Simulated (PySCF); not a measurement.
Someone meant to run PySCF with CAMB3LYP/6-31G, TDA on H$_{2}$Se$_{2}$ (SMILES [SeH][SeH]), singlet, at a GFN2-xTB geometry.

Input for PySCF:
```python
from pyscf import gto, scf, dft, tdscf

mol = gto.M(
    atom='''
Se    0.20933813   -0.85407064    0.75319935
H     0.51532900   -1.81602240   -0.28561527
Se   -0.19138267    0.86229073   -0.74859584
H    -1.12581463    1.53653930    0.12909612
''',
    basis='6-31g',
    verbose=4,
)

mf = dft.RKS(mol)
mf.xc = 'camb3lyp'
mf.max_cycle = 2
mf.kernel()
td = mf.TDA()
td.nstates = 5
td.kernel()
td.analyze()
```

Output, abridged:

```
[3.07146244 5.00053897 5.32345284 5.45880381 7.24092547]

** Singlet excitation energies and oscillator strengths **
Excited State   1:      3.07146 eV    403.67 nm  f=0.0008
      35 -> 36       -0.70423
Excited State   2:      5.00054 eV    247.94 nm  f=0.0022
      33 -> 36        0.11040
      34 -> 36        0.36339
      35 -> 37        0.58655
Excited State   3:      5.32345 eV    232.90 nm  f=0.0104
      33 -> 36       -0.21274
      34 -> 36       -0.55483
      35 -> 37        0.37410
Excited State   4:      5.45880 eV    227.13 nm  f=0.0055
      34 -> 37       -0.15890
      35 -> 38        0.68422
Excited State   5:      7.24093 eV    171.23 nm  f=0.6413
      31 -> 36       -0.25904
      33 -> 36       -0.57952
      34 -> 36        0.20350
      34 -> 38        0.21308

** Transition electric dipole moments (AU) **
state          X           Y           Z        Dip. S.      Osc.
  1         0.0900      0.0412      0.0231      0.0103      0.0008
  2        -0.0408      0.0193      0.1248      0.0176      0.0022
  3        -0.0649      0.2280     -0.1541      0.0799      0.0104
  4         0.1791      0.0820      0.0459      0.0409      0.0055
  5         0.2781     -1.3442      1.3156      3.6150      0.6413

** Transition velocity dipole moments (imaginary part, AU) **
state          X           Y           Z        Dip. S.      Osc.
  1         0.0588      0.0269      0.0151      0.0044      0.0260
  2        -0.0123      0.0060      0.0372      0.0016      0.0057
  3        -0.0009      0.0179     -0.0286      0.0011      0.0039
  4        -0.0121     -0.0055     -0.0031      0.0002      0.0006
  5         0.0333     -0.2394      0.2977      0.1470      0.3683

** Transition magnetic dipole moments (imaginary part, AU) **
state          X           Y           Z
  1         0.1149      0.0526      0.0295
  2         0.1519      0.1299     -0.8247
  3        -0.2391      0.4415      0.1441
  4        -0.1398     -0.0640     -0.0358
  5        -0.0770      0.0367      0.2349
```

Q: Why isn't this the intended calculation, and what should change?

A: The response ran on an unconverged SCF. The run doesn't converge: `WARN: Ground state SCF is not converged`. Mend: converge the SCF first.
```diff
 mf.xc = 'camb3lyp'
-mf.max_cycle = 2
 mf.kernel()
```
The mended run converges to -4803.77426 Eh.
